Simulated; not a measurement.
Start from `C=COC(=O)[SiH3]` and change one atom or group to get `O=C([SiH3])O[SiH3]`.

PBE0-D4/def2-TZVP geometries, multiplicity 1. Each molecule was computed in one conformer, which needn't be the lowest.

```tsv
property	`C=COC(=O)[SiH3]`
size of the dipole moment (PBE/def2-TZVPP) / D	1.45
LUMO energy (PBE/def2-TZVPP) / eV	-2.19
LUMO energy (B3LYP/def2-TZVPP) / eV	-1.41
HOMO energy (PBE/def2-TZVPP) / eV	-6.42
HOMO energy (B3LYP/def2-TZVPP) / eV	-7.31
HOMO–LUMO gap (B3LYP/def2-TZVPP) / eV	5.90
```

What does the change do to each property? (Best estimate.)

The program gave:
```tsv
property	`O=C([SiH3])O[SiH3]`	shift
size of the dipole moment (PBE/def2-TZVPP) / D	1.32	-0.13
LUMO energy (PBE/def2-TZVPP) / eV	-2.08	0.11
LUMO energy (B3LYP/def2-TZVPP) / eV	-1.26	0.15
HOMO energy (PBE/def2-TZVPP) / eV	-6.60	-0.18
HOMO energy (B3LYP/def2-TZVPP) / eV	-7.84	-0.53
HOMO–LUMO gap (B3LYP/def2-TZVPP) / eV	6.58	0.68
```

With PBE0 the HOMO falls by 0.55 eV and the LUMO rises by 0.17 eV, so the gap widens by about 0.72 eV. PBE moves the HOMO by -0.18 eV and ωB97M-V by -0.68 eV. Dipoles are sizes alone; their direction can turn.

B3LYP here is the variant with VWN-RPA as its local correlation; programs differ in this.

Positive LUMOs are unbound, so they and the gaps depend on the basis.

Wall times of runs on species here (11 to 12 atoms): PBE0-D4/def2-TZVPP single point (2 runs), 3.4 to 3.6 s each; wB97M-V/def2-TZVPP single point (2 runs), 13 s each; PBE0-D4/def2-TZVP relaxation (2 runs), 30 to 32 s each. They ran on 4 threads of Arm Neoverse V1. The hosts were shared with other jobs. The program was a development build.
